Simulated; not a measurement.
`OC[CH2][GaH2]` + HCl → `[Cl][GaH2]` + `CCO` at 298.15 K and 1 bar (ligand exchange at a Ga–C bond).

Computed with an electronic-structure code on PBE0-D4/def2-TZVP structures; ΔE is electronic, products minus reactants. CCSD(T)/CBS is the MP2 limit (def2-TZVPP, def2-QZVPP) plus CCSD(T) − MP2 in def2-TZVPP, frozen cores. This one scheme is used for every species. For Ga outer-core shells are correlated without core-valence functions, which leaves a few kJ/mol of doubt a bond. Scalar relativity is left out up to krypton. Each species was taken in one conformer, which may not be the lowest. Close contacts that the SMILES don't draw, and that count in the energies: Ga···O 2.21 Å in `OC[CH2][GaH2]`.

```csv
species,CCSD(T)/CBS energy (Eh),H − E (kJ/mol),S (J/(mol·K))
`OC[CH2][GaH2]`,-2079.41289,238.3,322.0
HCl,-460.38127,26.6,186.8
`[Cl][GaH2]`,-2384.95520,49.7,264.5
`CCO`,-154.88256,224.2,269.4
```

H − E and S are ideal-gas, rigid-rotor, harmonic terms from PBE0-D4/def2-TZVP, for one conformer and one mirror image of each species. 1 Eh = 2625.50 kJ/mol, R = 8.31446 J/(mol·K).

Question: By hand: ΔE, ΔH, ΔS and ΔG.

Answer: ΔE = (-2384.95520) + (-154.88256) − (-2079.41289) − (-460.38127) = -0.04360 Eh = -114.5 kJ/mol. Δ(H − E) = 49.7 + 224.2 − 238.3 − 26.6 = 9.0, so ΔH = -105.5 kJ/mol. ΔS = 264.5 + 269.4 − 322.0 − 186.8 = 25.1 J/(mol·K). ΔG = -105.5 − 298.15 × (25.1)/1000 = -113.0 kJ/mol.

Question: By hand: the equilibrium constant, and the temperature at which ΔG would vanish if ΔH and ΔS stayed fixed.

Answer: log₁₀ K = −ΔG/(RT ln 10) = 19.8. ΔH and −TΔS have one sign here, so there is no such temperature.

ΔH outweighs TΔS. A doubt of 5 kJ/mol in ΔE shifts log₁₀ K by 0.9 here. Other conformers and mirror images would add mixing entropy, several J/(mol·K) or more a flexible species. These are equilibria of isolated gas molecules and say nothing of rates. Largest T1 diagnostic: 0.012 (customary marks: 0.02 for closed shells, 0.045 for open ones).

Wall times of runs on species here (2 to 11 atoms): PBE0-D4/def2-TZVPP single point (4 runs), 0.2 to 2.2 s each; CCSD(T)/def2-QZVPP single point (2 runs), 0.95 to 14 s each; PBE0-D4/def2-TZVP relaxation (4 runs), 0.65 to 27 s each; CCSD(T)/def2-TZVPP single point (4 runs), 0.25 to 96 s each; MP2/def2-QZVPP single point (2 runs), 15 to 22 s each; PBE0-D4/def2-TZVP vibrational analysis (4 runs), 1.5 s to 1.8 min each. They ran on 2 to 4 threads of Arm Neoverse V2 or Intel Xeon Platinum 8488C (where recorded). Some hosts were shared, and the program was a development build.
